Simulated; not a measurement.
Hs2+, 106 electrons, occupied as [Rn] 5f14 6d5 7s1.

All-electron calculation, scalar-relativistic Kohn-Sham, LDA (Slater exchange, Perdew-Zunger correlation), spin-polarised, spherical densities, point nucleus; open shells are filled with parallel spins first (spin-orbit coupling, left out, can overturn this in heavy ions). Program: a radial shooting solver on a logarithmic mesh with Libxc functionals.

Energy parts (eV):
| part | energy |
|---|---|
| total | -1159301.10 |
| kinetic | 1507993.11 |
| electron-nucleus | -3065897.26 |
| Hartree | 415397.45 |
| exchange-correlation | -16794.40 |

Orbitals (lengths in bohr, moments of r in powers of bohr; <r^-3> diverges for s and p1/2):
| orbital | occ. | eigenvalue (eV) | <r^4> | <r^-3> | <1/r> |
|---|---|---|---|---|---|
| 1s up | 1 | -175051.7 | 7.711e-08 | - | 173.7 |
| 1s down | 1 | -175051.6 | 7.711e-08 | - | 173.7 |
| 2s up | 1 | -35023.79 | 9.641e-06 | - | 40.88 |
| 2s down | 1 | -35023.65 | 9.641e-06 | - | 40.88 |
| 2p up | 3 | -26836.71 | 0.00001109 | 97610 | 29.83 |
| 2p down | 3 | -26836.57 | 0.00001109 | 97610 | 29.83 |
| 3s up | 1 | -9294.135 | 0.0003425 | - | 14.64 |
| 3s down | 1 | -9294.060 | 0.0003425 | - | 14.64 |
| 3p up | 3 | -7101.834 | 0.0004880 | 25290 | 11.65 |
| 3p down | 3 | -7101.759 | 0.0004879 | 25290 | 11.65 |
| 3d up | 5 | -5697.191 | 0.0003893 | 2336 | 10.55 |
| 3d down | 5 | -5697.081 | 0.0003893 | 2336 | 10.55 |
| 4s up | 1 | -2606.880 | 0.006467 | - | 6.400 |
| 4s down | 1 | -2606.748 | 0.006467 | - | 6.400 |
| 4p up | 3 | -1898.032 | 0.01022 | 7216 | 5.264 |
| 4p down | 3 | -1897.902 | 0.01022 | 7216 | 5.265 |
| 4d up | 5 | -1363.344 | 0.01244 | 625.1 | 4.724 |
| 4d down | 5 | -1363.197 | 0.01243 | 625.1 | 4.724 |
| 4f up | 7 | -851.2159 | 0.01164 | 146.3 | 4.375 |
| 4f down | 7 | -851.0773 | 0.01164 | 146.3 | 4.375 |
| 5s up | 1 | -661.7967 | 0.09663 | - | 3.013 |
| 5s down | 1 | -661.5200 | 0.09663 | - | 3.013 |
| 5p up | 3 | -428.4098 | 0.1750 | 2006 | 2.481 |
| 5p down | 3 | -428.1419 | 0.1748 | 2006 | 2.481 |
| 5d up | 5 | -237.3775 | 0.3132 | 150.5 | 2.105 |
| 5d down | 5 | -237.0709 | 0.3117 | 150.6 | 2.106 |
| 5f up | 7 | -62.5221 | 1.028 | 23.32 | 1.625 |
| 5f down | 7 | -61.8611 | 0.9795 | 23.57 | 1.634 |
| 6s up | 1 | -125.7613 | 1.923 | - | 1.324 |
| 6s down | 1 | -124.5014 | 1.873 | - | 1.333 |
| 6p up | 3 | -67.4394 | 5.134 | 355.3 | 1.010 |
| 6p down | 3 | -65.1565 | 4.914 | 367.1 | 1.023 |
| 6d up | 5 | -24.4467 | 26.69 | 14.37 | 0.6752 |
| 6d down | 0 | -21.1327 | 28.53 | 14.84 | 0.6796 |
| 7s up | 1 | -25.3328 | 64.17 | - | 0.5162 |
| 7s down | 0 | -22.0465 | 74.40 | - | 0.5022 |

The highest occupied level is 6d up at -24.447 eV. For comparison, the ionisation energy in NIST's Atomic Spectra Database is 29.3 eV (semi-empirical). In exact Kohn-Sham theory the highest level is minus the ionisation energy, but local and semilocal functionals leave it too shallow, through self-interaction and a potential that decays too fast; potentials with the right tail come closer. Spin moment in Bohr magnetons: 6.

The calculation behind this needed 0.37 s on one thread of Arm Neoverse V2. The host was shared with other jobs, which can slow a run.
